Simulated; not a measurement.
Calculated with an electronic-structure code (gas phase, PBE0-D4/def2-TZVP geometries, no zero-point term in ΔE). CBS: MP2 limit from def2 TZ/QZ plus the TZ coupled-cluster correction, frozen cores. DFT in def2-TZVPP. Elements past krypton have def2 core potentials. For Hf, In outer-core shells are correlated without core-valence functions, which leaves a few kJ/mol of doubt a bond. One conformer a species, not always the lowest.

Reaction (redistribution): `C#[C][Hf]([F])([F])[F]` + `CC[N](C)[InH][Cl]` → `CC[N](C)[Hf]([F])([F])[F]` + `C#[C][InH][Cl]`

Problem. Is it downhill or uphill in electronic energy at CCSD(T)/CBS, and by how much? (Estimate.)

Solution. The calculation gave: Downhill: ΔE = -42.8 kJ/mol.

Problem. What do these levels give: PBE-D4, ωB97M-V, PBE, PBE0, HF/def2-TZVPP, MP2/def2-TZVPP, CCSD/def2-TZVPP, HF/def2-QZVPP, MP2/def2-QZVPP, SCS-MP2/def2-QZVPP, HF/CBS(def2), CCSD/CBS(def2)? (Best estimate.)

Solution. Computed: PBE-D4 -42.8, ωB97M-V -50.6, PBE -43.9, PBE0 -50.4, HF/def2-TZVPP -57.4, MP2/def2-TZVPP -51.9, CCSD/def2-TZVPP -53.6, HF/def2-QZVPP -56.1, MP2/def2-QZVPP -46.7, SCS-MP2/def2-QZVPP -47.4, HF/CBS(def2) -55.9, CCSD/CBS(def2) -45.4 kJ/mol.

Largest T1 diagnostic among the species: 0.016.

In def2-TZVPP, CCSD(T) changes the Hartree–Fock value by +6.4 kJ/mol (the triples alone add +2.6 kJ/mol) and MP2 changes it by +5.5 kJ/mol. From PBE to PBE0 (25 % exact exchange), in def2-TZVPP and without D4, ΔE moves by −6.6 kJ/mol.

Wall times of runs on species here (6 to 16 atoms): PBE0-D4/def2-TZVPP single point (4 runs), 2.7 to 12 s each on 2 to 4 threads, plus one NVIDIA H100 GPU for 2 of the runs; PBE0-D4/def2-TZVP vibrational analysis (3 runs), 1.7 to 3.3 min each on 2 to 4 threads, plus one NVIDIA H100 GPU for one of the runs. They ran on AMD EPYC 7R13 or Arm Neoverse V1. The hosts and some GPUs were shared with other jobs. The program was a development build.
